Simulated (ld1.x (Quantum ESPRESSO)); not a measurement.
Configuration tests for Bi (Z = 83) (TM)

- Element: Bi (Z = 83)
- Generator: ld1.x (Quantum ESPRESSO) 7.5
- Type: norm-conserving Troullier–Martins (Kleinman–Bylander form)
- Functional: PBEsol
- Relativity: scalar-relativistic
- Frozen core: [Xe] 4f14
- Valence charge: 15
- Reference configuration: 5d10 6s2 6p2 (charge +1)
- Partial waves: 6p (bound): rc 2.40 bohr; 5d (bound): rc 1.25 bohr; 6s (bound): rc 1.85 bohr
- Local potential: the s channel
- Core correction: Bessel-smoothed model core inside 1.20 bohr

Energies are relative to the spin-unpolarised reference configuration 5d10 6s2 6p2; without spin polarisation the order of configurations can differ from experiment.

```tsv
valence configuration	charge	ΔE all-electron (eV)	error AE − PS (meV)
5d10 6s2 6p3	0	-7.949	+4.5
5d10 6s2 6p1	+2	15.290	-7.6
5d10 6s2 6p0	+3	38.647	-26
5d9 6s2 6p3	+1	25.363	-241
5d10 6s1 6p0	+4	84.125	-57
5d10 6s2 6p2.5	+0.5	-4.836	+2.4
5d10 6s2 6p3.3	-0.3	-9.049	+5.8
```

Run time: the run behind this needed 1.3 s on one thread (processor not recorded).
